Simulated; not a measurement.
The gradient vanishes at this geometry of GeH2(CH3)2.

```xyz
11

Ge    -0.5719     0.0000    -0.5095
C     -0.8215     0.0000     1.4455
H     -1.8823     0.0000     1.6968
H     -0.3608    -0.8856     1.8852
H     -0.3608     0.8856     1.8852
C      1.3507     0.0000    -0.9792
H      1.9601     0.0000    -0.0747
H      1.6032    -0.8841    -1.5642
H      1.6032     0.8841    -1.5642
H     -1.2600     1.2473    -1.1105
H     -1.2600    -1.2473    -1.1105
```
Charge 0, spin multiplicity 1.

Q: Minimum or saddle, according to B3LYP (VWN5)/def2-TZVP, restricted?

A: First-order saddle, 134i cm⁻¹. Harmonic wavenumbers (cm⁻¹): 134i, 140, 180, 423, 571, 593 (the lowest ones). The lowest imaginary mode moves mainly H8, H9, H7. Stepping along it and relaxing lowers the energy by 4.18 kJ/mol: the bonds are kept, in a shape that is tetrahedral (that point against this one: another conformation, C–Ge–C–H torsions 60/180° against 0/60/120/180°), and the point group is then C2v (minimum).
